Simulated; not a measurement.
Results of a calculation; reference values are marked as such.
Cf, 98 electrons, occupied as [Rn] 5f10 7s2. Code: a radial shooting solver on a logarithmic mesh with Libxc functionals. Model: scalar-relativistic Kohn-Sham, PBE, spin-polarised, spherical densities, finite nucleus; open shells are filled with parallel spins first (spin-orbit coupling, left out, can overturn this in heavy ions); Fermi nuclear charge, rms radius 5.84 fm (estimated from 0.836 A^(1/3) + 0.57 fm); hard spherical wall at 8 bohr.

Normalised radial functions P(r) = r R(r), r in bohr:

| r | 6p up | 6p down |
|---|---|---|
| 0.0005123 | 0.0010 | 0.0010 |
| 0.0008083 | 0.0020 | 0.0020 |
| 0.001286 | 0.0041 | 0.0040 |
| 0.002028 | 0.0084 | 0.0082 |
| 0.003226 | 0.0171 | 0.0168 |
| 0.00509 | 0.0337 | 0.0330 |
| 0.008095 | 0.0638 | 0.0625 |
| 0.01277 | 0.1093 | 0.1071 |
| 0.02031 | 0.1595 | 0.1562 |
| 0.03205 | 0.1619 | 0.1587 |
| 0.05097 | 0.0326 | 0.0320 |
| 0.08041 | -0.1893 | -0.1855 |
| 0.1279 | -0.1580 | -0.1548 |
| 0.2018 | 0.2503 | 0.2453 |
| 0.3209 | 0.1389 | 0.1359 |
| 0.5063 | -0.4642 | -0.4547 |
| 0.8053 | 0.0481 | 0.0479 |
| 1.271 | 0.8735 | 0.8605 |
| 2.021 | 0.6795 | 0.6862 |
| 3.188 | 0.1961 | 0.2081 |
| 5.071 | 0.0190 | 0.0219 |
| 8 | 0.0000 | 0.0000 |

6p up: eigenvalue -24.284 eV, 4 radial nodes at r = 0.0546, 0.155, 0.353, 0.788 bohr, <r> = 1.65 bohr, 90 % of the charge inside 2.40 bohr. 6p down: eigenvalue -22.805 eV, 4 radial nodes at r = 0.0546, 0.155, 0.353, 0.788 bohr, <r> = 1.67 bohr, 90 % of the charge inside 2.44 bohr.

Timing: the run behind this needed 0.38 s on one thread (processor not recorded).
